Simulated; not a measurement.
The numbers below are computed, except where a source is named.
Task: All-electron atom: U15+ in [Xe] 4f14 5d9. Level of theory: Dirac Kohn-Sham, relativistic LDA (MacDonald-Vosko exchange, VWN5 correlation), spin-unpolarised, spherical densities, finite nucleus; open shells fill j = l - 1/2 first; Fermi nuclear charge, rms radius 5.8571 fm (a radial shooting solver on a logarithmic mesh with Libxc functionals).

Spin-orbit splittings of the eigenvalues, e(l+1/2) - e(l-1/2), with zeta = 2 splitting/(2l+1) and mean radii in bohr:

shell  occ.  splitting (eV)  zeta (eV)  <r> j=l-1/2  <r> j=l+1/2
2p        6            3767       2511      0.04600      0.05616
3p        6               ?          ?       0.1387       0.1570
3d       10           177.6      71.06       0.1353       0.1407
4p        6           227.6      151.8       0.3190       0.3552
4d       10           42.23      16.89       0.3514       0.3623
4f       14           11.10      3.173       0.3504       0.3557
5p        6           56.91      37.94       0.6837       0.7543
5d        9           9.217      3.687       0.8209       0.8422

Estimate the 3p splitting.

Result: 869.2 eV (zeta = 579.5 eV).

The calculation behind this took 0.17 s of wall time on one thread (processor not recorded).
